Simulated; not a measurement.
Species: Np II. Configuration: [Rn] 5f4 6d1 7s1.

All-electron calculation, scalar-relativistic Kohn-Sham, revPBE, spin-polarised, spherical densities, point nucleus; open shells are filled with parallel spins first (spin-orbit coupling, left out, can overturn this in heavy ions). Program: a radial shooting solver on a logarithmic mesh with Libxc functionals.

Energy parts (eV):
total: -782810.15
kinetic: 926347.46
electron-nucleus: -1986207.08
Hartree: 290157.18
exchange-correlation: -13107.70

Orbitals (lengths in bohr, moments of r in powers of bohr; r(max) is where P^2 peaks; r(90%) holds 90 % of the orbital's charge):
| orbital | occ. | eigenvalue (eV) | r(90%) | <r^4> | r(max) | <1/r> |
|---|---|---|---|---|---|---|
| 1s up | 1 | -119238.6 | 0.0249 | 1.840e-07 | 0.007952 | 125.6 |
| 1s down | 1 | -119238.6 | 0.0249 | 1.840e-07 | 0.007952 | 125.6 |
| 2s up | 1 | -22392.48 | 0.0881 | 0.00002509 | 0.04745 | 29.57 |
| 2s down | 1 | -22392.46 | 0.0881 | 0.00002509 | 0.04745 | 29.57 |
| 2p up | 3 | -18517.19 | 0.0862 | 0.00002317 | 0.04071 | 24.49 |
| 2p down | 3 | -18517.17 | 0.0862 | 0.00002317 | 0.04071 | 24.49 |
| 3s up | 1 | -5679.312 | 0.214 | 0.0008849 | 0.1344 | 10.88 |
| 3s down | 1 | -5678.930 | 0.214 | 0.0008848 | 0.1344 | 10.88 |
| 3p up | 3 | -4607.149 | 0.224 | 0.001067 | 0.1376 | 9.458 |
| 3p down | 3 | -4606.749 | 0.224 | 0.001067 | 0.1375 | 9.458 |
| 3d up | 5 | -3696.689 | 0.211 | 0.0008249 | 0.1125 | 8.764 |
| 3d down | 5 | -3696.374 | 0.211 | 0.0008248 | 0.1125 | 8.764 |
| 4s up | 1 | -1462.146 | 0.450 | 0.01779 | 0.2992 | 4.750 |
| 4s down | 1 | -1461.887 | 0.450 | 0.01779 | 0.2992 | 4.750 |
| 4p up | 3 | -1112.288 | 0.490 | 0.02489 | 0.3205 | 4.163 |
| 4p down | 3 | -1112.074 | 0.490 | 0.02489 | 0.3205 | 4.163 |
| 4d up | 5 | -766.8582 | 0.520 | 0.03121 | 0.3234 | 3.761 |
| 4d down | 5 | -766.6224 | 0.520 | 0.03118 | 0.3235 | 3.760 |
| 4f up | 7 | -402.7303 | 0.538 | 0.03541 | 0.2804 | 3.418 |
| 4f down | 7 | -402.3552 | 0.537 | 0.03532 | 0.2805 | 3.418 |
| 5s up | 1 | -332.3681 | 0.921 | 0.3180 | 0.6206 | 2.146 |
| 5s down | 1 | -331.0956 | 0.919 | 0.3156 | 0.6200 | 2.151 |
| 5p up | 3 | -223.9575 | 1.05 | 0.5275 | 0.6906 | 1.846 |
| 5p down | 3 | -222.2491 | 1.04 | 0.5225 | 0.6896 | 1.852 |
| 5d up | 5 | -111.4827 | 1.25 | 1.078 | 0.7797 | 1.534 |
| 5d down | 5 | -109.3033 | 1.25 | 1.067 | 0.7775 | 1.540 |
| 6s up | 1 | -56.9637 | 2.04 | 7.578 | 1.316 | 0.9196 |
| 6s down | 1 | -54.4438 | 2.04 | 7.678 | 1.318 | 0.9157 |
| 6p up | 3 | -30.8998 | 2.56 | 18.75 | 1.576 | 0.7280 |
| 6p down | 3 | -28.6565 | 2.57 | 19.16 | 1.581 | 0.7235 |
| 5f up | 4 | -11.2446 | 2.26 | 12.98 | 1.020 | 0.9647 |
| 7s up | 1 | -9.9189 | 5.23 | 322.9 | 3.234 | 0.3446 |
| 5f down | 0 | -8.7607 | 2.30 | 14.53 | 1.015 | 0.9592 |
| 6d up | 1 | -8.4719 | 4.37 | 157.3 | 2.290 | 0.4443 |
| 7s down | 0 | -8.2825 | 5.32 | 349.3 | 3.320 | 0.3362 |
| 6d down | 0 | -6.6370 | 4.52 | 180.3 | 2.305 | 0.4328 |

The highest occupied level is 6d up at -8.472 eV. The configuration is held as typed, so some empty levels lie below it. Spin moment in Bohr magnetons: 6. For comparison, the ionisation energy in NIST's Atomic Spectra Database is 11.5 eV (semi-empirical). In exact Kohn-Sham theory the highest level is minus the ionisation energy, but local and semilocal functionals leave it too shallow, through self-interaction and a potential that decays too fast; potentials with the right tail come closer.

Cost: the calculation behind this took 0.31 s (wall time) on one thread (processor not recorded).
